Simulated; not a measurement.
All-electron atom: Sr11+ in [Ar] 3d9. Calculated with a radial shooting solver on a logarithmic mesh with Libxc functionals: Dirac Kohn-Sham, RPBE, spin-unpolarised, spherical densities, finite nucleus; open shells fill j = l - 1/2 first; Fermi nuclear charge, rms radius 4.224 fm.

Spin-orbit splittings of the eigenvalues, e(l+1/2) - e(l-1/2), with zeta = 2 splitting/(2l+1) and mean radii in bohr:

2p: occ. 6; splitting (eV) 68.54; zeta (eV) 45.69; <r> j=l-1/2 0.1473; <r> j=l+1/2 0.1515
3p: occ. 6; splitting (eV) 10.99; zeta (eV) 7.329; <r> j=l-1/2 0.4801; <r> j=l+1/2 0.4896
3d: occ. 9; splitting (eV) 1.999; zeta (eV) 0.7997; <r> j=l-1/2 0.4711; <r> j=l+1/2 0.4741
4p: occ. 0; splitting (eV) 2.416; zeta (eV) 1.611; <r> j=l-1/2 1.160; <r> j=l+1/2 1.175

The calculation behind this took 0.11 s of wall time on one thread (processor not recorded).
